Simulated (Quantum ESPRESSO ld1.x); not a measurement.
Values are calculated unless marked as measured or tabulated.
Q: All-electron atom: Pa LXIX in [Ar] 3d5. Level of theory: scalar-relativistic Kohn-Sham, LDA (Slater exchange, VWN5 correlation), spin-polarised, spherical densities, point nucleus; open shells are filled with parallel spins first (ld1.x of Quantum ESPRESSO 7.5). Some entries of the table are withheld. Estimate them.

| orbital | occ. | eigenvalue (eV) | <1/r> (bohr^-1) |
|---|---|---|---|
| 1s up | 1 | -118078 | 120.6 |
| 1s down | 1 | -118077 | 120.6 |
| 2s up | 1 | -26034.9 | 28.52 |
| 2s down | 1 | -26004.2 | 28.54 |
| 2p up | 3 | -22547.5 | 23.92 |
| 2p down | 3 | -22520.9 | 23.94 |
| 3s up | 1 | -9820.98 | 10.99 |
| 3s down | 1 | -9783.87 | 10.96 |
| 3p up | 3 | (1) | 9.700 |
| 3p down | 3 | (2) | 9.675 |
| 3d up | 5 | (3) | 9.016 |
| 3d down | 0 | (4) | 9.000 |
| 4s up | 0 | -5041.09 | 5.603 |
| 4s down | 0 | -5027.48 | 5.588 |
| 4p up | 0 | -4651.90 | 5.100 |
| 4p down | 0 | -4638.99 | 5.086 |

A: 
(1) 3p up eigenvalue (eV): -8828.35
(2) 3p down eigenvalue (eV): -8792.26
(3) 3d up eigenvalue (eV): -8063.58
(4) 3d down eigenvalue (eV): -8019.15

Time and hardware: the calculation behind this took 0.7 s of wall time on one thread (processor not recorded).
